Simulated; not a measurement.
System: C4H9N, charge 0, singlet. C4H9N (pyrrolidine, SMILES C1CCNC1).
B3LYP-D3(BJ)/def2-TZVP minimum from the program:
```
C
H 1 1.0906
H 1 1.0911 2 107.17
C 1 1.5468 2 111.94 3 121.25
H 4 1.0898 1 113.47 2 -93.34
H 4 1.0939 5 107.51 1 -121.92
N 4 1.4662 5 110.70 6 -117.93
H 7 1.0148 4 109.04 5 -43.91
C 7 1.4665 8 109.07 4 113.12
H 9 1.0897 7 110.66 8 43.37
H 9 1.0938 10 107.49 7 -117.90
C 9 1.5481 10 113.44 11 -121.86
H 12 1.0906 9 111.80 10 94.91
H 12 1.0910 13 107.15 9 121.34
```

Property: enthalpy of formation at 298 K (by atomisation, with harmonic B3LYP-D3(BJ) thermal terms and the atoms' measured values of the G2/97 table; no spin-orbit terms), in kcal/mol. Radicals and triplets start from unrestricted determinants; spin-orbit coupling is neglected. CBS(X,Y): correlation extrapolated as X^-3, Hartree-Fock from the larger set. The functionals are non-relativistic, so their misses hold any scalar relativity. '+ core + X2C': CCSD(T) terms for core correlation (cc-pwCVTZ) and scalar relativity (cc-pVTZ-DK).

Measured: -0.9 kcal/mol, -3.6 kJ/mol (CRC Handbook, as tabulated in the package chemicals); atomic spin-orbit terms, which the calculations lack, would raise the computed values.

Q: How far off this value is PBE/def2-TZVPD, in which direction, and which of these levels come nearer: r2SCAN/def2-TZVPD, B3LYP/def2-TZVPD, wB97M-V/def2-TZVPD, CCSD(T)/CBS(cc-pVTZ,cc-pVQZ) + core + X2C?

A: PBE gives -24.3 kcal/mol, 23.4 kcal/mol below it. Errors of the others: r2SCAN/def2-TZVPD 3.8; B3LYP/def2-TZVPD 10.4; wB97M-V/def2-TZVPD -2.1; CCSD(T)/CBS(cc-pVTZ,cc-pVQZ) + core + X2C -0.8 kcal/mol. Nearer than PBE: r2SCAN/def2-TZVPD, B3LYP/def2-TZVPD, wB97M-V/def2-TZVPD, CCSD(T)/CBS(cc-pVTZ,cc-pVQZ) + core + X2C.
